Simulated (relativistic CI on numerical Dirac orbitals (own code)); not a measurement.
Judd-Ofelt analysis for Cm⁶⁺

Method of calculation: Dirac-Coulomb-Breit CI, orbitals from a KLI potential per configuration, model QED, valence Slater integrals scaled by 0.8 (own radial code, finite nucleus).

Configuration 5f⁴ alone, in intermediate coupling. Take Ω₂ = 1.32, Ω₄ = 2.18, Ω₆ = 1.98 (10⁻²⁰ cm²) and refractive index n = 1.73 as given. A_ED = 64π⁴e²ν³ n(n² + 2)²/[27h(2J + 1)] Σ Ω_λ |U^λ|², in Gaussian units with ν in cm⁻¹, and A_MD is n³ times the free-ion magnetic-dipole rate; a dash marks a rate that is forbidden or under 2 % of the level's free-ion decay.

Emitting level ⁵F1 at 16482 cm⁻¹ (radiative decay alone: multiphonon quenching in a host is left out, and the level can lie too high or too low):

```tsv
To	ν (cm⁻¹)	U² squared	U⁴ squared	U⁶ squared	Free-ion A(M1) (s⁻¹)
⁵I4	16482	0.0000	0.1394	0.0000	-
⁵I5	9313	0.0000	0.1399	0.0833	-
⁵F2	3931	0.0009	0.0000	0.0000	2.44
⁵I6	3736	0.0000	0.0000	0.2250	-
```

Task: Give the rates, branching ratios and the radiative lifetime.

Result: The rates are:

```
 To  λ (nm)  A_ED (s⁻¹)  A_MD (s⁻¹)  β (%)
⁵I4     607        1570           0   76.7
⁵I5    1074         439           0   21.4
⁵F2    2544      0.0796        12.6    0.6
⁵I6    2676        26.9           0    1.3
```

τ_rad = 4.88e-04 s. Computed level positions enter as ν³, so measured ones would change the rates. For the strongest line (607 nm) and an assumed effective width Δλ = 11 nm (300 cm⁻¹), the Füchtbauer-Ladenburg formula σ = λ⁴A/(8πcn²Δλ) gives a peak emission cross-section of 0.86 × 10⁻²⁰ cm².

Cost: the run behind this took 0.15 s of wall time on one thread (processor not recorded).
